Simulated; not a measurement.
Clusters of 4 atoms, binary: PBE0-D4/def2-TZVP single points on relaxed structures, gas phase. Each cluster is the lowest isomer that a short search found in that spin, judged at the geometry's level, and lower ones may exist. Core potentials for Sn, no spin–orbit coupling. HOMO and LUMO are taken over both spins. Binding counts from free atoms in the multiplicity of their measured ground term, without zero-point energy. Singlets are spin-restricted. The spins of the ions were chosen, not always searched. A dash marks a value that wasn't run or was left out as unsound. The structures are stationary points that may keep the symmetry of their start. Remarks come from the PBE and PBE0 runs and from stability tests at other levels; not every state was tested. HOMO above LUMO (over both spins in singlets and doublets, within one spin in higher multiplets; at PBE or PBE0), or a gap under 0.15 eV within one spin, warns that the state may not be the lowest or that an electron is smeared out.

| species | atoms | state | geometry | HOMO (eV) | LUMO (eV) | gap (eV) | vertical IE (eV) | binding per atom (eV) | lowest of the spins relaxed | point group (within 0.1 Å) | remarks |
| --- | --- | --- | --- | --- | --- | --- | --- | --- | --- | --- | --- |
| AlSi3⁺ | 4 | singlet | PBE0-D4/def2-TZVP | -11.65 | -8.53 | 3.12 | – | – | singlet, of singlet/triplet/quintet | C2v | – |
| As2S2 | 4 | singlet | r2SCAN-D4/def2-SVP | -6.80 | -2.36 | 4.44 | 8.73 | 2.72 | singlet, of singlet/triplet/quintet | C2v | gap within one spin near zero at PBE or PBE0 (+1 doublet) |
| Ge2C2⁺ | 4 | doublet | r2SCAN-D4/def2-SVP | -10.48 | -8.86 | 1.62 | – | – | doublet, of doublet/quartet | D∞h | gap within one spin near zero |
| GeC3 | 4 | singlet | PBE-D4/def2-TZVP | -6.53 | -3.92 | 2.61 | 8.67 | 4.45 | singlet, of singlet/triplet/quintet | C2v | restricted SCF unstable at other levels |
| P3Se | 4 | doublet; oxidised ion singlet | PBE-D4/def2-SVP | -6.08 | -3.09 | 3.00 | 8.02 | 2.73 | doublet, of doublet/quartet | Cs | – |
| SiB3 | 4 | doublet; oxidised ion singlet | r2SCAN-D4/def2-TZVP | -6.73 | -3.94 | 2.79 | – | 3.48 | doublet, of doublet/quartet | C2v | restricted SCF unstable in HF (+1 singlet) |
| Sn2Ge2 | 4 | singlet | PBE0-D4/def2-SVP | -5.77 | -3.33 | 2.45 | 7.38 | 2.46 | singlet, of singlet/triplet/quintet | Cs | – |
| Al2Si2 | 4 | singlet | PBE-D4/def2-TZVP | -5.52 | -3.77 | 1.75 | 7.13 | – | triplet (-0.32 eV), of singlet/triplet/quintet | D2h | triplet lower at PBE0, spin-contaminated (⟨S²⟩ up to 0.87) (+1 doublet), triplet lowest at PBE0 |
| Li3Si | 4 | doublet; oxidised ion triplet | PBE-D4/def2-TZVP | -3.56 | -1.32 | 2.24 | 4.96 | 1.23 | doublet, of doublet/quartet | C2v | – |

The gap (eV) runs from 1.62 (Ge2C2⁺) to 4.44 (As2S2). The vertical IE (eV) runs from 4.96 (Li3Si) to 8.73 (As2S2).

Wall times with 4 atoms in the input, where recorded: PBE0-D4/def2-TZVP single point (31 runs), 1.1 to 59 s each on 2 to 4 threads; PBE-D4/def2-SVP relaxation, 4.4 s on 4 threads; PBE-D4/def2-TZVP relaxation (3 runs), 3 to 78 s each on 4 threads; PBE0-D4/def2-TZVP relaxation, 6.5 s on 4 threads; r2SCAN-D4/def2-TZVP relaxation, 13 s on 4 threads; r2SCAN-D4/def2-SVP relaxation (2 runs), 9 s to 1.7 min each on 4 threads; PBE0-D4/def2-SVP relaxation, 1.9 min on 2 threads. They ran on various AMD EPYC, Arm Neoverse and Intel Xeon processors. Launch command of the longest: `dft run in.yaml --threads 2 --pin off --events-out ev --progress --plain --max-ram 32768MiB --backend cpu`. This isn't a like-for-like benchmark. The hosts were shared with other jobs. The program was a development build.
